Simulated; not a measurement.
Reactions of `CN=CCl`.

Isolated molecules relaxed with PBE0-D4/def2-TZVP; ΔE leaves out vibrations. CBS: MP2 limit from def2 TZ/QZ plus the TZ coupled-cluster correction, frozen cores. This one scheme is used for every species. Double bonds are as drawn, so ΔE can hold a change between cis and trans. DFT in def2-TZVPP. For Se outer-core shells are correlated without core-valence functions, which leaves a few kJ/mol of doubt a bond. Scalar relativity is left out up to krypton. One conformer a species, not always the lowest.

| reaction | PBE-D4 (eV) | PBE0-D4 (eV) |
| --- | --- | --- |
| `C/N=C/Cl` + `CCl` → `C/N=C\CCl` + HCl | 0.03 | -0.01 |
| `C/N=C/Cl` + H–F → `C/N=C\F` + HCl | -0.06 | -0.06 |
| `C/N=C/Cl` + `[SiH3][SeH]` → `C[Se][SiH3]` + `N=CCl` | -0.11 | -0.10 |
| `C/N=C/Cl` + `CB[SiH2]S` → `CB[SiH2]SC` + `N=CCl` | -0.05 | -0.05 |

(1) Give the CCSD(T)/CBS values in the same order. (An estimate is asked.)

Largest T1 diagnostic: 0.013, for `C/N=C\F`.

## Answers

(1) Computed: -0.08, -0.01, -0.13, -0.06 eV.

Wall-clock times of runs on species here: PBE0-D4/def2-TZVP vibrational analysis (10 runs), 1.2 s to 4.3 min each. They ran on 2 to 4 threads of various AMD EPYC and Arm Neoverse processors (where recorded). Some shared hosts; development build.
